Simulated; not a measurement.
Coupled-cluster diagnostics for Ta₃B₃ (the lowest singlet isomer of a short search).

Geometry of the singlet (PBE-D4/def2-SVP):

```xyz
6

Ta   -1.973   -0.686   -1.731
Ta    1.555   -0.203    0.374
Ta    0.219   -1.320   -1.473
B     1.137    1.231    1.769
B    -0.708    0.015   -0.079
B    -0.231    0.963    1.140
```

In the def2 sets Ta takes a core potential; there is no spin–orbit coupling. Correlated methods freeze 3 core orbitals; core or outer-core shells of Ta are correlated, in sets that lack core-valence functions. At PBE0-D4/def2-TZVP a broken-symmetry singlet of charge 0 lies 0.30 eV below the quintet, each at its own geometry. The structure comes from a short search, and lower isomers may exist.

Geometry of the charge 0 triplet (PBE-D4/def2-SVP):

```xyz
6

Ta   -2.086   -1.627   -0.585
Ta    0.627    1.096    1.011
Ta   -1.707   -0.144    1.157
B     2.218    1.070   -0.294
B    -0.261   -0.457   -0.420
B     1.210    0.062   -0.868
```

Geometry of the charge 0 quintet (PBE-D4/def2-SVP):

```xyz
6

Ta    0.334   -2.419    1.181
Ta    0.665    1.415   -0.432
Ta    1.663   -0.388    1.159
B    -1.148    1.647   -1.432
B    -0.251   -0.537    0.236
B    -1.263    0.281   -0.713
```

Estimate the CCSD(T) correlation energy, the shares of MP2 and (T), T1 and the reference's ⟨S²⟩ for: charge 0, singlet, own geometry in def2-SVP; charge 0, triplet, own geometry in def2-SVP; charge 0, quintet, own geometry in def2-SVP; and the rough time on 4 threads of Arm Neoverse V2 on a shared host.


```json
{"state": "charge 0, singlet, own geometry", "basis": "def2-SVP", "correlation (eV)": "-33.669", "MP2 share (%)": "100.9", "(T) share (%)": "10.0", "T1": "0.149", "⟨S²⟩ (pure)": "0.00 (0.00)", "wall time": "2.6 min", "remarks": "flagged by the program, large T1, restricted SCF unstable"}
{"state": "charge 0, triplet, own geometry", "basis": "def2-SVP", "correlation (eV)": "-31.765", "MP2 share (%)": "93.9", "(T) share (%)": "8.2", "T1": "0.103", "⟨S²⟩ (pure)": "4.44 (2.00)", "wall time": "5.6 min", "remarks": "large T1, spin-contaminated"}
{"state": "charge 0, quintet, own geometry", "basis": "def2-SVP", "correlation (eV)": "-30.946", "MP2 share (%)": "91.8", "(T) share (%)": "8.2", "T1": "0.095", "⟨S²⟩ (pure)": "7.97 (6.00)", "wall time": "6.1 min", "remarks": "large T1, spin-contaminated"}
```
Customary marks for T1 are 0.02 (closed shells), 0.045 (open shells) and about 0.05 (3d metals). T1 exceeds 0.02 in 3 of 3 rows and 0.045 in 3; the higher it lies, the less the single-reference result can be trusted.
